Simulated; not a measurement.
Values are calculated unless marked as measured or tabulated.
Problem. Species: Mc I. Configuration: [Rn] 5f14 6d9.75 7s2 7p3 7d0.25 (fractional occupations, a model configuration). Code: a radial shooting solver on a logarithmic mesh with Libxc functionals. Model: scalar-relativistic Kohn-Sham, PBE, spin-polarised, spherical densities, point nucleus; open shells are filled with parallel spins first (spin-orbit coupling, left out, can overturn this in heavy ions). Some entries of the table are withheld. Estimate them.

orbital  occ.  eigenvalue (hartree)  <1/r> (bohr^-1)  r(max) (bohr)
1s up       1             -7688.051            209.5       0.004770
1s down     1             -7688.050            209.5       0.004770
2s up       1             -1588.537            49.10        0.03209
2s down     1             -1588.536            49.10        0.03209
2p up       3             -1154.254            32.56        0.03070
2p down     3             -1154.253            32.56        0.03070
3s up       1             -428.3796            17.17        0.09381
3s down     1             -428.3788            17.17        0.09381
3p up       3             -313.3279            12.76         0.1042
3p down     3             -313.3272            12.76         0.1042
3d up       5             -250.2886            11.41        0.08666
3d down     5             -250.2878            11.41        0.08666
4s up       1             -124.2833            7.433         0.2086
4s down     1             -124.2822            7.433         0.2086
4p up       3             -87.25444            5.821         0.2377
4p down     3             -87.25341            5.821         0.2377
4d up       5             -63.30339            5.188         0.2408
4d down     5             -63.30227            5.188         0.2408
4f up       7             -41.57951            4.817         0.2024
4f down     7             -41.57844            4.817         0.2024
5s up       1             -33.36645            3.516         0.4146
5s down     1             -33.36426            3.516         0.4146
5p up       3             -21.00473            2.796         0.4820
5p down     3             -21.00280            2.796         0.4820
5d up       5             -12.18891            2.393         0.5291
5d down     5             -12.18668            2.393         0.5291
6s up       1              -6.67488            1.624         0.8116
6s down     1              -6.66881            1.624         0.8115
5f up       7              -4.18757            1.972         0.5770
5f down     7              -4.18429            1.972         0.5769
6p up       3              -3.23154              (1)         0.9942
6p down     3              -3.22362              (2)         0.9942
6d up       5              -0.87450           0.8809          1.252
6d down  4.75              -0.85514           0.8896          1.249
7s up       1              -0.77378           0.6335          1.794
7s down     1              -0.72819           0.6450          1.774
7p up       3              -0.22418           0.3999          2.611
7d up    0.25              -0.01099          0.07740          15.80

Solution. 
(1) 6p up <1/r> (bohr^-1): 1.229
(2) 6p down <1/r> (bohr^-1): 1.230

The run behind this took 1.1 s (wall time) on one thread (processor not recorded).
